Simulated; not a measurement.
Values are calculated unless marked as measured or tabulated.
Question: Code: a radial shooting solver on a logarithmic mesh with Libxc functionals. Model: non-relativistic Kohn-Sham, LB94 model potential, spin-polarised, spherical densities, point nucleus; open shells are filled with parallel spins first (spin-orbit coupling, left out, can overturn this in heavy ions). Response by self-consistent Sternheimer equations with the Hartree and adiabatic LDA kernel. For heavy and open-shell atoms this level of theory can miss by tens of per cent. Estimate the static dipole polarisabilities of Ga3+ ([Ar] 3d10) and Fe ([Ar] 3d6 4s2) and the C6 coefficients of the three pairs.

Answer: alpha = 1.336 and 47.80 bohr^3; C6 = 2.977 (Ga3+-Ga3+), 21.57 (Ga3+-Fe), 380.0 (Fe-Fe) hartree bohr^6.

Timing: of two timed runs behind this, the shorter needed 0.65 s of wall time and the longer 0.81 s, on one thread (processor not recorded).
